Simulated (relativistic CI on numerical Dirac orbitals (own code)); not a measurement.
**Electric-dipole transitions in Lr⁸⁶⁺**

Calculated at this level of theory: Dirac-Coulomb-Breit CI, orbitals from a KLI potential per configuration, model QED (radiative potential, 1s self-energy scaled to tabulated hydrogen-like ionisation energies), unscaled Slater integrals (own radial code, finite nucleus).

CI space (outside the closed core [Ne]): 3s²3p⁵, 3s²3p⁴3d, 3s3p⁶, 3s3p⁵3d, 3s3p⁴3d², 3p⁶3d, 3s²3p³3d4p, 3s²3p⁴4s, 3s²3p⁴4p, 3s3p⁴3d4s, 3p⁶4s, 3s²3p⁴4d, 3s²3p³3d4s, 3s²3p²3d²4s, 3s3p³3d²4s, 3s²3p²3d4s², 3s²3p²3d4s4p, 3s²3p²3d4s4d. Double excitations out of closed p, d and f shells are left out; levels of such configurations are missing from the list, as are those of other unlisted configurations, and high levels can miss mixing partners.

```tsv
λ vac (nm)	Lower	Upper	A (s⁻¹)	gf	Branching (%)
0.24932	3s²3p⁵ ²P°3/2 [1]	3s²3p⁴4s ²P3/2 [159]	2.80e+14	1.04e+00	99.8
0.54104	3s²3p⁵ ²P°3/2 [1]	3s²3p⁴3d ²P1/2 [21]	1.54e+14	1.36e+00	100.0
0.54512	3s3p⁵3d ²F°7/2 [26]	3s3p⁴3d² ²F7/2 [151]	7.41e+13	2.64e+00	n/a
0.54617	3s²3p⁵ ²P°3/2 [1]	3s²3p⁴3d ²P3/2 [20]	6.39e+13	1.14e+00	99.9
0.54775	3s²3p⁵ ²P°3/2 [1]	3s²3p⁴3d ²D5/2 [19]	6.12e+13	1.65e+00	99.9
0.55073	3s²3p⁴3d ⁴F9/2 [8]	3s3p⁵3d ²F°7/2 [49]	6.73e+13	2.45e+00	53.4
0.55096	3s²3p⁴3d ⁴D5/2 [3]	3s3p⁵3d ²D°3/2 [34]	5.78e+13	1.05e+00	46.1
0.55280	3s²3p⁴3d ²F7/2 [5]	3s3p⁵3d ²F°5/2 [33]	8.08e+13	2.22e+00	64.8
0.55715	3s²3p⁴3d ²D5/2 [12]	3s3p⁵3d ²P°3/2 [56]	7.73e+13	1.44e+00	65.4
0.55852	3s²3p⁴3d ²D5/2 [10]	3s3p⁵3d ²D°5/2 [54]	6.80e+13	1.91e+00	57.7
0.55881	3s²3p⁴3d ²G7/2 [18]	3s3p⁵3d ²F°5/2 [130]	7.30e+13	2.05e+00	67.5
0.55903	3s²3p⁴3d ²G9/2 [28]	3s3p⁵3d ²F°7/2 [141]	6.92e+13	2.59e+00	63.9
0.55981	3s²3p⁴3d ²D3/2 [6]	3s3p⁵3d ²D°3/2 [34]	5.06e+13	9.52e-01	40.3
0.56133	3s²3p⁴3d ²D3/2 [6]	3s3p⁵3d ²F°5/2 [33]	2.89e+13	8.19e-01	23.2
0.56273	3s²3p⁴3d ²F7/2 [7]	3s3p⁵3d ²D°5/2 [43]	4.36e+13	1.24e+00	74.5
0.56565	3s²3p⁴3d ⁴D5/2 [3]	3s3p⁵3d ⁴D°5/2 [25]	3.64e+13	1.05e+00	67.7
0.56604	3s²3p⁴3d ²F7/2 [5]	3s3p⁵3d ²F°7/2 [26]	4.39e+13	1.69e+00	85.4
0.56971	3s²3p⁴3d ⁴F9/2 [8]	3s3p⁵3d ⁴F°9/2 [39]	4.13e+13	2.01e+00	81.1
1.5670	3s²3p⁵ ²P°3/2 [1]	3s²3p⁴3d ²D5/2 [12]	4.43e+12	9.79e-01	100.0
1.5807	3s²3p⁵ ²P°3/2 [1]	3s²3p⁴3d ²P3/2 [11]	3.31e+12	4.96e-01	100.0
```

Terms are leading LS components. Brackets give the number of a level in order of energy, since labels repeat. The list gives strong lines, with weight on those to low levels, without lines whose two gauges differ by over a factor of 2.5, among the lowest 200 of 2246 levels, so that lines to higher ones, which can be the strongest, are missing. Levels whose partners in the same complex of configurations lie outside the list can be far off, and so can their lines. Rates are taken at the computed energies, electric ones in the length gauge.

At this charge energies of transitions that change n are usually good to better than 1 %, and those within a shell (Δn = 0) to a few per cent.

LS names give the leading component of a level, which can be under half, so a name can repeat, a term be missing and a line seem to break the LS rules.

Time and hardware: the run behind this needed 2.4 s of wall time on one thread of Intel Xeon Platinum 8375C (Ice Lake). The host was shared, so the time is rough.
